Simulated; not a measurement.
Gas-phase electronic energies from the program, PBE0-D4/def2-TZVP geometries. CCSD(T)/CBS is the MP2 limit (def2-TZVPP, def2-QZVPP) plus CCSD(T) − MP2 in def2-TZVPP, frozen cores. Functionals use def2-TZVPP. B3LYP here is the variant with VWN-RPA as its local correlation; programs differ in this. For Ge outer-core shells are correlated without core-valence functions, which leaves a few kJ/mol of doubt a bond. Scalar relativity is left out up to krypton. One conformer a species, not always the lowest.

Consider the formal exchange of groups at the Si–Ge bond: `C[SiH2][GeH2][SH]` + `N=C[SiH3]` → `C[SiH2][SiH2]C=N` + `[SH][GeH3]`.

`C[SiH2][GeH2][SH]`:

```xyz
12

C     0.152    0.735    1.709
Si    0.296    1.035   -0.132
Ge   -0.791   -0.721   -1.317
S     0.137   -2.656   -0.673
H    -0.891    0.784    2.028
H     0.719    1.480    2.271
H     0.537   -0.256    1.960
H     1.723    1.028   -0.561
H    -0.293    2.348   -0.518
H    -2.268   -0.893   -0.921
H    -0.707   -0.596   -2.851
H     1.387   -2.287   -0.996
```

`N=C[SiH3]`:

```xyz
8

N     0.582   -1.548   -0.444
C    -0.129   -0.507   -0.591
Si   -0.025    0.885    0.682
H     0.428   -2.218   -1.201
H    -0.813   -0.383   -1.446
H    -1.377    1.109    1.263
H     0.388    2.138   -0.005
H     0.946    0.524    1.741
```

`C[SiH2][SiH2]C=N`:

Cartesian coordinates in Å:
```
C 0.314 -1.114 -1.765
Si -0.890 0.187 -1.158
Si -0.981 0.260 1.178
C 0.755 0.643 1.837
N 1.716 0.717 1.008
H 1.312 -0.886 -1.386
H 0.345 -1.133 -2.856
H 0.026 -2.107 -1.413
H -0.512 1.540 -1.650
H -2.266 -0.098 -1.659
H -1.912 1.306 1.694
H -1.418 -1.034 1.781
H 0.910 0.794 2.917
H 2.602 0.927 1.472
```

`[SH][GeH3]`:

Cartesian coordinates in Å:
```
S -0.857 1.383 0.564
Ge 0.155 -0.341 -0.411
H -0.397 1.095 1.793
H -0.344 -1.665 0.189
H 1.678 -0.234 -0.244
H -0.235 -0.238 -1.890
```

Task: Is it downhill or uphill in electronic energy at CCSD(T)/CBS, and by how much? (Best estimate.)

Result: Computed: Uphill: ΔE = +0.16 eV.

Task: What do these levels give: r2SCAN, B3LYP, HF/def2-TZVPP, CCSD/def2-TZVPP, SCS-MP2/def2-QZVPP, MP2/CBS(def2)? (Estimate.)

Result: the program gave: r2SCAN 0.14, B3LYP 0.16, HF/def2-TZVPP 0.16, CCSD/def2-TZVPP 0.14, SCS-MP2/def2-QZVPP 0.18, MP2/CBS(def2) 0.19 eV.

Largest T1 diagnostic among the species: 0.013.

Wall-clock times of runs on species here (6 to 14 atoms): PBE0-D4/def2-TZVPP single point (4 runs), 1.6 to 5.5 s each on 2 to 4 threads; MP2/def2-QZVPP single point (4 runs), 7.5 to 53 s each on 2 to 4 threads; PBE0-D4/def2-TZVP relaxation (4 runs), 8.5 to 46 s each on 2 to 4 threads; PBE0-D4/def2-TZVP vibrational analysis (2 runs), 33 to 52 s each on 2 threads; CCSD(T)/def2-TZVPP single point (4 runs), 13 s to 15 min each on 2 to 4 threads. They ran on Arm Neoverse V1 or Arm Neoverse V2 (where recorded). Some hosts were shared, and the program was a development build.
